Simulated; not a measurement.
Reaction (substitution at a C–Zn bond): `F[CH2][ZnH]` + HI → `FCI` + `[ZnH2]`

Gas-phase electronic energies from the program, PBE0-D4/def2-TZVP geometries. CCSD(T)/CBS is the MP2 limit (def2-TZVPP, def2-QZVPP) plus CCSD(T) − MP2 in def2-TZVPP, frozen cores. DFT in def2-TZVPP. HSE06 is defined as in plane-wave codes. Elements past krypton have def2 core potentials. For I outer-core shells are correlated without core-valence functions, which leaves a few kJ/mol of doubt a bond. Scalar relativity is left out up to krypton.

```
             level  ΔE (kJ/mol)  difference from CCSD(T)/CBS
       LDA (SPW92)         13.0                         -0.9
            PBE-D4         10.1                         -3.8
            B97M-V          5.9                         -8.0
          BHLYP-D4         11.8                         -2.1
               PBE         11.9                         -2.0
              BLYP         13.7                         -0.2
           r2SCANh         11.3                         -2.6
             HSE06         12.6                         -1.3
             BHLYP         14.7                          0.8
         CAM-B3LYP         17.3                          3.4
RPA@PBE/def2-TZVPP         14.0                          0.1
      MP2/def2-SVP         23.8                          9.9
     HF/def2-TZVPP         10.5                         -3.4
     HF/def2-QZVPP         11.0                         -2.9
SCS-MP2/def2-QZVPP         12.3                         -1.6
      HF/CBS(def2)         11.0                         -2.9
       CCSD(T)/CBS         13.9                            0
```

Largest T1 diagnostic among the species: 0.016.

At CCSD(T), def2-SVP lies +11.2 kJ/mol from the extrapolated value and def2-TZVPP +0.5 kJ/mol. The D4 term adds −3.2 kJ/mol with B3LYP and −1.5 kJ/mol with PBE0; it sums over pairs of atoms, weighted by their polarisabilities, and B3LYP, whose exchange is more repulsive, gets the larger term. Leaving LDA and LC-ωPBE aside and taking each functional with its dispersion term where it has one, the values, not all of them listed here, spread over 9.8 kJ/mol, from B97M-V to CAM-B3LYP-D4.

B3LYP here is the variant with VWN-RPA as its local correlation; programs differ in this.

Wall times of runs on species here (2 to 6 atoms): CCSD(T)/def2-SVP single point (2 runs), 0.35 to 0.75 s each; BHLYP-D4/def2-TZVPP single point (4 runs), 0.35 to 2.8 s each; LC-wPBE/def2-TZVPP single point (2 runs), 1.6 to 2.5 s each; CCSD(T)/def2-QZVPP single point, 2.6 s; CCSD(T)/def2-TZVPP single point (2 runs), 0.8 to 6 s each; PBE0-D4/def2-TZVP vibrational analysis (4 runs), 3.6 to 54 s each. They ran on 2 threads of Intel Xeon Platinum 8175M (where recorded). Some hosts were shared, and the program was a development build.
